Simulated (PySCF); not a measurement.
Vertical ionisation of several complexes

Computed with PySCF 2.14.0, r2SCAN, def2-SVP on the ligands and scalar-relativistic core potentials on the metal (def2; Stuttgart 1997 for actinides; CRENBL for Ra), no spin-orbit coupling, vacuum. One electron is taken off at the relaxed geometry; the lower of the one or two spin states computed is given. Charges are Mulliken's.

The compounds:

```csv
compound,state,point group,M–first ligand (Å)
[Th(C7H7)Cl2]−,singlet,Cs,2.571
[BiF4]−,singlet,C4v,2.097
[WO3(CN)]−,singlet,C3v,1.751
[ReO3F2]−,singlet,D3h,1.736
[Pb(OH)3]−,singlet,C3,2.201
```

(1) Order them by vertical ionisation energy, lowest first.
A. [WO3(CN)]−
B. [Th(C7H7)Cl2]−
C. [Pb(OH)3]−
D. [ReO3F2]−
E. [BiF4]−

(2) What are the other results?

One start shape was tried for each compound. Distances are means of the shortest metal–ligand contacts. Open shells may have lower solutions than those found. Not shown here to be minima: [Th(C7H7)Cl2]−, [BiF4]−, [WO3(CN)]−, [ReO3F2]−, [Pb(OH)3]−.

## Answers

(1) B (2.64 eV), C (3.26 eV), E (5.11 eV), A (5.64 eV), D (6.25 eV).

(2) 
```csv
compound,ionisation energy (eV),−ε(HOMO) (eV),state after,change of charge on M (e),spin on M after (e)
[Th(C7H7)Cl2]−,2.64,0.39,doublet,0.16,0.25
[BiF4]−,5.11,1.89,doublet,0.33,0.17
[WO3(CN)]−,5.64,2.51,doublet,0.27,-0.24
[ReO3F2]−,6.25,3.04,doublet,0.23,-0.15
[Pb(OH)3]−,3.26,0.36,doublet,0.34,0.08
```

Cost: 15 timed runs behind this (inputs of 5 to 17 atoms) took 2.8 s to 6.1 min of wall time each (median 23 s), on 2 to 4 threads of various AMD EPYC and Arm Neoverse processors. The hosts were shared with other jobs.
